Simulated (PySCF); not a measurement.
Compound: C7H12FNSi.
Geometry (PBE0-D3(BJ)/def2-SVP, Å), atoms numbered from 1 in this order:
```xyz
22
C7H12FNSi angstrom
C      2.1144   -0.2921   -0.6037
C      1.2196    0.0752    0.5651
F      1.9803   -0.0913    1.7191
C      0.8024    1.5466    0.5522
C     -0.0822    1.9611   -0.6260
Si    -1.6316    0.8948   -0.7149
C     -0.9642   -0.8802   -0.4377
C     -2.0522   -1.8164   -0.2320
N     -2.9445   -2.5353   -0.0587
C      0.0379   -0.8842    0.7308
H      2.4486   -1.3357   -0.5100
H      3.0024    0.3564   -0.6096
H      1.6034   -0.1782   -1.5703
H      1.7246    2.1501    0.5791
H      0.2818    1.7396    1.5055
H     -0.3628    3.0226   -0.5339
H      0.4655    1.8759   -1.5800
H     -2.3357    0.9835   -2.0265
H     -2.5696    1.2163    0.4014
H     -0.4530   -1.1761   -1.3711
H     -0.4806   -0.6179    1.6662
H      0.4449   -1.8974    0.8775
```

Level: PBE0/pcSseg-1 in PySCF, non-relativistic, on one gas-phase PBE0-D3(BJ)/def2-SVP geometry that isn't relaxed in the solvent. The solvent is an IEF-PCM continuum (van der Waals radii × 1.2). Only the electrostatic response of the medium enters.

```json
{"run": "gas", "E − E(gas) (kcal/mol)": "0.00", "HOMO (eV)": "-8.44", "HOMO–LUMO gap (eV)": "8.76", "dipole (D)": "4.81"}
{"run": "P", "E − E(gas) (kcal/mol)": "-8.83", "HOMO (eV)": "-8.22", "HOMO–LUMO gap (eV)": "8.75", "dipole (D)": "6.23"}
{"run": "Q", "E − E(gas) (kcal/mol)": "-6.39", "HOMO (eV)": "-8.28", "HOMO–LUMO gap (eV)": "8.79", "dipole (D)": "5.83"}
```

**Question.** The runs were made in acetonitrile and chloroform. Which run belongs to which solvent?

**Answer.** P = acetonitrile, Q = chloroform. The dielectric constants are 4.711 (chloroform), 35.69 (acetonitrile), and the energy falls further as ε rises. In this model the ground state sees the solvent through ε alone.

**Question.** How constant is the ratio of the lowering to (ε − 1)/(2ε + 1)?

**Answer.** 
```json
{"solvent": "chloroform", "(ε − 1)/(2ε + 1)": "0.356", "E − E(gas) (kcal/mol)": "-6.39", "ratio (kcal/mol)": "-17.9", "polarisation term (kcal/mol)": "-7.36"}
{"solvent": "acetonitrile", "(ε − 1)/(2ε + 1)": "0.479", "E − E(gas) (kcal/mol)": "-8.83", "ratio (kcal/mol)": "-18.4", "polarisation term (kcal/mol)": "-10.76"}
```

The ratio changes by +2.7 % in size from chloroform to acetonitrile. The polarisation term is half the interaction of the solute with the induced surface charges.

Timing: 3 timed runs behind this (PBE0/pcSseg-1 NMR shielding; inputs of 22 atoms) needed 44 to 94 s of wall time each, on one thread (processor not recorded).
